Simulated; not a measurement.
The numbers below are computed, except where a source is named.
All-electron atom: Tb II in [Xe] 4f9 5d1 (not the ground configuration). Code: a radial shooting solver on a logarithmic mesh with Libxc functionals. Model: scalar-relativistic Kohn-Sham, BP86, spin-polarised, spherical densities, finite nucleus; open shells are filled with parallel spins first (spin-orbit coupling, left out, can overturn this in heavy ions); Fermi nuclear charge, rms radius 5.06 fm.

Local quantities along the radius. ELF = 1/(1 + alpha^2) is the electron localisation function; alpha = (tau - tau_W)/tau_unif compares the Pauli kinetic energy density with that of the uniform gas (summed over spins). tau is taken from the large components.

r (bohr)	ELF	alpha
0.002278	0.999	0.02860
0.002652	0.999	0.03062
0.003087	0.999	0.03325
0.003623	0.999	0.03689
0.004217	0.998	0.04148
0.00491	0.998	0.04760
0.005715	0.997	0.05590
0.006707	0.995	0.06810
0.007808	0.993	0.08466
0.00909	0.988	0.1088
0.01058	0.979	0.1448
0.01242	0.960	0.2039
0.01446	0.921	0.2929
0.01683	0.842	0.4333
0.01959	0.704	0.6477
0.02299	0.521	0.9594
0.02677	0.382	1.271
0.03116	0.327	1.434
0.03628	0.361	1.330
0.04257	0.481	1.039
0.04956	0.621	0.7810
0.0577	0.718	0.6271
0.06717	0.744	0.5873
0.07882	0.683	0.6805
0.09176	0.537	0.9289
0.1068	0.382	1.273
0.1244	0.343	1.383
0.1459	0.461	1.081
0.1699	0.635	0.7589
0.1978	0.734	0.6025
0.2303	0.717	0.6286
0.2702	0.521	0.9580
0.3146	0.272	1.637
0.3662	0.255	1.711
0.4263	0.483	1.034
0.5003	0.692	0.6679
0.5824	0.721	0.6227
0.678	0.633	0.7615
0.7893	0.463	1.077
0.9263	0.330	1.425
1.078	0.349	1.365
1.255	0.480	1.042
1.461	0.592	0.8304
1.715	0.601	0.8146
1.997	0.500	0.9999
2.324	0.318	1.463
2.706	0.151	2.371
3.175	0.063	3.850
3.697	0.034	5.361
4.303	0.021	6.762
5.01	0.013	8.643
5.879	0.006	12.49
6.844	0.002	20.50
7.968	0.001	39.26
9.276	0.000	88.98
10.89	0.000	259.8

On this mesh the ELF has minima near r = 0.031, 0.12, 0.37, 0.93 bohr, which separate the shells, and maxima near 0.067 (0.74), 0.20 (0.73), 0.58 (0.72), 1.7 (0.60).

Cost: the calculation behind this took 0.35 s (wall time) on one thread (processor not recorded).
